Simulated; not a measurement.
Cm+, configuration [Rn] 5f9 (not the ground configuration).

All-electron calculation, Dirac Kohn-Sham, PBE, spin-unpolarised, spherical densities, point nucleus; open shells fill j = l - 1/2 first. Program: a radial shooting solver on a logarithmic mesh with Libxc functionals.

Energy parts (eV):
| part | energy |
|---|---|
| total | -853520.64 |
| kinetic | 1074941.26 |
| electron-nucleus | -2230579.47 |
| Hartree | 316239.55 |
| exchange-correlation | -14121.98 |

Orbitals (lengths in bohr, moments of r in powers of bohr):
\begin{tabular}{lrrrrr}
orbital & occ. & eigenvalue (eV) & <r^4> & <r> & small-component weight \\ \hline
1s1/2 & 2 & -128639.5 & 1.549e-07 & 0.01278 & 1.41e-01 \\
2s1/2 & 2 & -24418.29 & 0.00002057 & 0.05281 & 3.36e-02 \\
2p1/2 & 2 & -23567.08 & 0.00001163 & 0.04253 & 3.37e-02 \\
2p3/2 & 4 & -18822.34 & 0.00002369 & 0.05333 & 2.79e-02 \\
3s1/2 & 2 & -6246.623 & 0.0007309 & 0.1378 & 1.16e-02 \\
3p1/2 & 2 & -5861.652 & 0.0006159 & 0.1292 & 1.15e-02 \\
3p3/2 & 4 & -4755.986 & 0.001033 & 0.1486 & 9.84e-03 \\
3d3/2 & 4 & -4160.841 & 0.0006461 & 0.1278 & 9.74e-03 \\
3d5/2 & 6 & -3942.378 & 0.0007470 & 0.1334 & 9.33e-03 \\
4s1/2 & 2 & -1630.524 & 0.01452 & 0.2984 & 4.28e-03 \\
4p1/2 & 2 & -1455.265 & 0.01464 & 0.2961 & 4.17e-03 \\
4p3/2 & 4 & -1160.834 & 0.02327 & 0.3337 & 3.52e-03 \\
4d3/2 & 4 & -886.3256 & 0.02380 & 0.3287 & 3.30e-03 \\
4d5/2 & 6 & -833.0528 & 0.02696 & 0.3397 & 3.15e-03 \\
4f5/2 & 6 & -471.5960 & 0.02670 & 0.3250 & 2.81e-03 \\
4f7/2 & 8 & -457.2153 & 0.02834 & 0.3304 & 2.75e-03 \\
5s1/2 & 2 & -368.2308 & 0.2487 & 0.6139 & 1.43e-03 \\
5p1/2 & 2 & -298.1633 & 0.2935 & 0.6357 & 1.33e-03 \\
5p3/2 & 4 & -225.0461 & 0.4730 & 0.7160 & 1.09e-03 \\
5d3/2 & 4 & -123.3050 & 0.7706 & 0.7927 & 8.86e-04 \\
5d5/2 & 6 & -112.4627 & 0.8898 & 0.8209 & 8.34e-04 \\
5f5/2 & 6 & -5.7238 & 19.03 & 1.363 & 3.71e-04 \\
5f7/2 & 3 & -4.5306 & 30.59 & 1.458 & 3.42e-04 \\
6s1/2 & 2 & -54.6019 & 6.463 & 1.372 & 3.36e-04 \\
6p1/2 & 2 & -34.6290 & 11.11 & 1.547 & 2.61e-04 \\
6p3/2 & 4 & -23.8223 & 22.52 & 1.832 & 1.83e-04 \\
\end{tabular}

The highest occupied level is 5f7/2 at -4.531 eV. Summed over all electrons, <r^2> = 64.17 bohr^2, which gives a Langevin (diamagnetic) susceptibility term of -50.8 x 10^-6 cm^3/mol.

Time and hardware: the calculation behind this took 0.32 s (wall time) on one thread (processor not recorded).
